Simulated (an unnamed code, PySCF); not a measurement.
C3H6BN3, SMILES C#C/C=N/B(N)N. Atoms are numbered in the order given.

```xyz
13

C      3.5052     0.3063     0.0554
C      2.3022     0.2256     0.1944
C      0.8812     0.1360     0.4269
N      0.0316    -0.0060    -0.5049
B     -1.4087    -0.1272    -0.2678
N     -1.9033    -1.3045     0.3559
N     -2.2468     0.9384    -0.6827
H      4.5675     0.3762    -0.0859
H      0.5983     0.2029     1.5002
H     -2.8865    -1.5403     0.4000
H     -1.2939    -2.0846     0.5620
H     -1.8759     1.7425    -1.1700
H     -3.2536     0.9360    -0.5930
```
Charge 0, spin multiplicity 1.

Geometry: B3LYP-D3(BJ)/def2-SVP. The structure was generated by enumeration; whether it is a known compound was not checked. One conformer was computed; it need not be the lowest.

Two levels are set side by side: PBE-D3(BJ)/def2-SVP (unnamed code) and B3LYP-D3(BJ)/def2-SVP (unnamed code). Each level has its own optimised geometry; the coordinates shown are those of the second. Frequencies come from the Hessian of PySCF at each geometry. Differences are taken from unrounded values.

```tsv
quantity	B3LYP-D3(BJ)	PBE-D3(BJ)	PBE-D3(BJ) minus B3LYP-D3(BJ)
mean bond length (Å)	1.205	1.212	0.007
bond C1–C2 (Å)	1.214	1.226	0.012
bond C2–C3 (Å)	1.443	1.440	-0.003
bond C3–N4 (Å)	1.269	1.281	0.012
bond N4–B5 (Å)	1.465	1.470	0.006
bond B5–N6 (Å)	1.421	1.429	0.008
bond B5–N7 (Å)	1.418	1.424	0.006
bond C1–H8 (Å)	1.074	1.081	0.007
bond C3–H9 (Å)	1.112	1.123	0.011
bond N6–H10 (Å)	1.012	1.019	0.007
bond N6–H11 (Å)	1.011	1.018	0.007
bond N7–H12 (Å)	1.011	1.018	0.007
bond N7–H13 (Å)	1.011	1.017	0.006
highest harmonic wavenumber (cm⁻¹)	3720	3655	-65
mean harmonic wavenumber (cm⁻¹)	1298	1263	-35
zero-point energy (kcal/mol)	61.23	59.57	-1.66
```

Exact exchange shortens and stiffens bonds; PBE has none. Differences between two approximate levels are no errors against the true value.
